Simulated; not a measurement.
A structure relaxed at PBE-D4/def2-SVP, charge 0, singlet:

Cartesian coordinates in Å:
```
Ni 0.000 0.005 0.000
C 0.072 -1.345 -1.285
N 0.115 -2.197 -2.099
C 1.805 0.038 0.066
N 2.980 0.058 0.110
C 4.387 0.082 0.157
H 4.748 -0.552 0.992
H 4.745 1.119 0.318
H 4.808 -0.306 -0.793
C -0.072 1.358 1.283
N -0.117 2.217 2.088
C -1.805 -0.032 -0.064
N -2.980 -0.057 -0.105
C -4.387 -0.092 -0.155
H -4.756 0.652 -0.890
H -4.810 0.151 0.840
H -4.733 -1.099 -0.463
```

**Question.** Give its formula, name or SMILES and point group.

**Answer.** trans-Ni(CN)2(CNMe)2 (C₆H₆N₄Ni). Point group C2 (tolerance 0.1 Å).

**Question.** Summarise the bond lengths by kind (pairs closer than 1.2 times the sum of covalent radii, bridged metal pairs left out).

**Answer.** 6 × C–N 1.18 to 1.41 Å; 4 × C–Ni 1.81 to 1.87 Å; 6 × C–H 1.11 Å. The metal has 4 neighbours: C 1.87 Å, C 1.81 Å, C 1.87 Å, C 1.81 Å.

The restricted singlet is unstable towards broken spin symmetry in Hartree–Fock (as tested in another run); at PBE-D4/def2-SVP this wasn't settled.

The PBE-D4/def2-SVP relaxation behind this (17 atoms in its input) took 20 s of wall time on one NVIDIA H100 GPU, with 2 threads of AMD EPYC 7R13. The host and GPU were shared, and the program was a development build.
